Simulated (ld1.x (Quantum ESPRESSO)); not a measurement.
## Configuration tests for americium (Am) (TM)

americium, norm-conserving Troullier–Martins (Kleinman–Bylander form), made with ld1.x (Quantum ESPRESSO) 7.5 (PBE, scalar-relativistic). Core [Xe] 4f14 5d10, reference 5f7 6s2 6p6 6d0 7s2 7p0. Waves: 6s (bound): rc 2.05 bohr; 6p (bound): rc 2.45 bohr; 5f (bound): rc 1.55 bohr; 6d (bound, empty): rc 2.40 bohr. Local part: the d channel. Core correction: a·sin(br)/r model core inside 1.35 bohr.

Occupied shells without a wave of their own: 7s. They enter only through the test configuration that unscreens the potential, and ld1.x also counts them in the model core charge.

Energies are relative to the spin-unpolarised reference configuration 5f7 6s2 6p6 6d0 7s2 7p0; without spin polarisation the order of configurations can differ from experiment.

ld1.x takes every shell without a wave as core, so the model core holds the 7s electrons as well and exchange and correlation see them twice. This cancels in the reference configuration, but the file is broken for other ones, and its errors say nothing about a proper core correction.

```json
{"valence configuration": "5f7 6s2 6p6 6d0 7s1 7p0", "charge": "+1", "ΔE all-electron (eV)": "6.391", "error AE − PS (meV)": "-761"}
{"valence configuration": "5f7 6s2 6p6 6d0 7s0 7p0", "charge": "+2", "ΔE all-electron (eV)": "18.267", "error AE − PS (meV)": "-2143"}
{"valence configuration": "5f6 6s2 6p6 6d0 7s0 7p0", "charge": "+3", "ΔE all-electron (eV)": "40.959", "error AE − PS (meV)": "-3271"}
{"valence configuration": "5f7 6s2 6p6 6d0.5 7s1.5 7p0", "charge": "0", "ΔE all-electron (eV)": "1.356", "error AE − PS (meV)": "-236"}
{"valence configuration": "5f7 6s2 6p6 6d0 7s0 7p1", "charge": "+1", "ΔE all-electron (eV)": "10.394", "error AE − PS (meV)": "-1464"}
{"valence configuration": "5f7 6s2 6p6 6d0 7s1 7p1", "charge": "0", "ΔE all-electron (eV)": "3.065", "error AE − PS (meV)": "-549"}
{"valence configuration": "5f6 6s2 6p6 6d0 7s2 7p0", "charge": "+1", "ΔE all-electron (eV)": "7.923", "error AE − PS (meV)": "+113"}
```

Levels in the configuration 5f7 6s2 6p6 6d0 7s0 7p1:

```csv
level,all-electron (eV),pseudo (eV)
5f,-10.296,-11.073
6s,-58.702,-59.446
6p,-30.708,-31.354
7p,-5.900,-6.285
```

These tests converged, but a pseudo level misses the all-electron one widely, so the file describes the atom poorly there or has found another state: 5f6 6s2 6p6 6d0 7s0 7p0: empty 7s by 2.5 eV.

The potential misses its own reference levels by up to 0.5 eV.

Time and hardware: the calculation behind this took 2.8 s of wall time on one thread (processor not recorded).
